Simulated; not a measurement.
Nd2+, configuration [Xe] 4f3 5d1 (not the ground configuration). Calculated with a radial shooting solver on a logarithmic mesh with Libxc functionals: Dirac Kohn-Sham, LDA (Slater exchange, Perdew-Wang correlation), spin-unpolarised, spherical densities, point nucleus; open shells fill j = l - 1/2 first.

X-ray form factor f0, the Fourier transform of the density (f0(0) = 58):

sin(theta)/lambda (1/angstrom),f0 (electrons)
0.05,57.188
0.1,54.975
0.15,51.882
0.2,48.450
0.25,45.068
0.3,41.947
0.4,36.684
0.5,32.483
0.6,28.967
0.8,23.394
1,19.558
1.25,16.500
1.5,14.290
2,10.478

Time and hardware: the calculation behind this took 0.16 s on one thread of Arm Neoverse V2. The host was shared with other jobs, which can slow a run.
